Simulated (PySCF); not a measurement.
Here is a job for PySCF.
```python
from pyscf import gto, scf, ci

mol = gto.M(
    atom='''
B    -0.462866   -0.002454    0.331240
H    -1.453524   -0.256740    0.906506
Cl    0.270138    1.501773    0.612033
C     0.184438   -0.993924   -0.666031
C    -0.323324   -2.195007   -0.945934
H     1.101178   -0.710703   -1.172658
H     0.139247   -2.875833   -1.643732
H    -1.231601   -2.541008   -0.479086
''',
    basis='cc-pvdz',
    charge=0,
    spin=0,
    verbose=4,
    max_memory=1800,
)

mf = scf.RHF(mol)
mf.kernel()

myci = ci.CISD(mf, frozen=8)
myci.kernel()
print('E(CISD) = %.10f' % myci.e_tot)
```

Question: What is the computed SCF-reference HOMO energy (PySCF with CISD/cc-pVDZ)?

Answer: -10.64 eV

Question: What total energy does CISD/cc-pVDZ give?

Answer: -562.7313 Eh
